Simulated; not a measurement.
Results of a calculation; reference values are marked as such.
Neutral thorium, configuration [Rn] 6d2 7s2. Level of theory: Dirac Kohn-Sham, PBE, spin-unpolarised, spherical densities, point nucleus; open shells are shared between the two j in proportion to 2j + 1 (a radial shooting solver on a logarithmic mesh with Libxc functionals).

Radial electron density D(r) = 4 pi r^2 rho(r):

```
   r/bohr * D(r) (the largest magnitude, 173, reaches the edge; | marks zero)
 0.001715 |            *
 0.002362 |                  *
 0.003227 |                         *
 0.004444 |                                *
  0.00612 |                                       *
 0.008428 |                                           *
  0.01161 |                                          *
  0.01598 |                                      *
  0.02201 |                                       *
  0.03031 |                                               *
  0.04174 |                                                      *
  0.05749 |                                                 *
  0.07917 |                                           *
   0.1082 |                                                   *
   0.1489 |                                              *
   0.2051 |                               *
   0.2825 |                                    *
    0.389 |                            *
   0.5357 |             *
   0.7377 |          *
    1.016 |     *
    1.399 |  *
    1.927 | *
    2.632 |*
    3.625 *
    4.992 *
    6.874 *
    9.467 *
    13.04 *
```

D(r) has 4 maxima, at r = 0.00920, 0.0434, 0.121, 0.301 bohr, and minima at 0.0186, 0.0767, 0.215 bohr, inside which lie 2.06, 10.92, 30.06 electrons.

Cost: the run behind this took 0.2 s on one thread of Arm Neoverse V2. The host was shared with other jobs, which can slow a run.
